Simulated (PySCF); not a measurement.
B(H)3(NH3) (BH₆N), SMILES B.N (of its parts, which are bonded in the computed structure), neutral, multiplicity 1.

Geometry: r2SCAN-D4/def2-TZVP.

These are PySCF with PBE0/def2-TZVPD values and carry that method's errors.

Symmetry labels are those of the subgroup Cs that the program uses (full group C3v).

Computed valence orbital energies around the gap with their symmetry:
```json
[
 {"orbital": "HOMO−7", "symmetry": "A'", "energy (eV)": "-182.47"},
 {"orbital": "HOMO−6", "symmetry": "A'", "energy (eV)": "-26.55"},
 {"orbital": "HOMO−5", "symmetry": "A'", "energy (eV)": "-15.40"},
 {"orbital": "HOMO−4", "symmetry": "A\"", "energy (eV)": "-15.40"},
 {"orbital": "HOMO−3", "symmetry": "A'", "energy (eV)": "-14.45"},
 {"orbital": "HOMO−2", "symmetry": "A'", "energy (eV)": "-10.07"},
 {"orbital": "HOMO−1", "symmetry": "A\"", "energy (eV)": "-7.82"},
 {"orbital": "HOMO", "symmetry": "A'", "energy (eV)": "-7.82"},
 {"orbital": "LUMO", "symmetry": "A'", "energy (eV)": "-0.53"},
 {"orbital": "LUMO+1", "symmetry": "A'", "energy (eV)": "1.16"},
 {"orbital": "LUMO+2", "symmetry": "A'", "energy (eV)": "1.35"},
 {"orbital": "LUMO+3", "symmetry": "A\"", "energy (eV)": "1.35"}
]
```
